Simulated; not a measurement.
Results of a calculation; reference values are marked as such.
Species: Er6+. Configuration: [Kr] 4d10 4f8 5s2 5p5 6s1 (not the ground configuration). Level of theory: non-relativistic Kohn-Sham, PBE, spin-polarised, spherical densities, point nucleus; open shells are filled with parallel spins first (spin-orbit coupling, left out, can overturn this in heavy ions); relativity is left out, which matters for an element this heavy (a radial shooting solver on a logarithmic mesh with Libxc functionals).

Normalised radial functions P(r) = r R(r), r in bohr:

| r | 4f down | 5p down |
|---|---|---|
| 0.001535 | 0.0000 | 0.0015 |
| 0.002048 | 0.0000 | 0.0027 |
| 0.002753 | 0.0000 | 0.0048 |
| 0.003672 | 0.0000 | 0.0082 |
| 0.004936 | 0.0000 | 0.0142 |
| 0.006637 | 0.0000 | 0.0243 |
| 0.008852 | 0.0000 | 0.0399 |
| 0.0119 | 0.0001 | 0.0649 |
| 0.016 | 0.0003 | 0.1015 |
| 0.02134 | 0.0008 | 0.1489 |
| 0.02869 | 0.0023 | 0.2048 |
| 0.03858 | 0.0064 | 0.2515 |
| 0.05145 | 0.0167 | 0.2569 |
| 0.06917 | 0.0421 | 0.1792 |
| 0.09226 | 0.0968 | 0.0006 |
| 0.124 | 0.2082 | -0.2389 |
| 0.1668 | 0.4020 | -0.3763 |
| 0.2224 | 0.6731 | -0.2327 |
| 0.2991 | 0.9845 | 0.1905 |
| 0.4021 | 1.2148 | 0.5420 |
| 0.5363 | 1.2449 | 0.4012 |
| 0.721 | 1.0500 | -0.2394 |
| 0.9694 | 0.7221 | -0.8769 |
| 1.293 | 0.4024 | -1.0254 |
| 1.738 | 0.1631 | -0.6877 |
| 2.318 | 0.0459 | -0.2789 |
| 3.117 | 0.0072 | -0.0588 |
| 4.191 | 0.0005 | -0.0054 |
| 5.589 | 0.0000 | -0.0002 |
| 7.515 | 0.0000 | 0.0000 |

4f down: eigenvalue -114.62 eV, 0 radial nodes, <r> = 0.652 bohr, 90 % of the charge inside 1.06 bohr. 5p down: eigenvalue -108.44 eV, 3 radial nodes at r = 0.0923, 0.265, 0.655 bohr, <r> = 1.31 bohr, 90 % of the charge inside 1.87 bohr.

Timing: the run behind this took 0.28 s of wall time on one thread (processor not recorded).
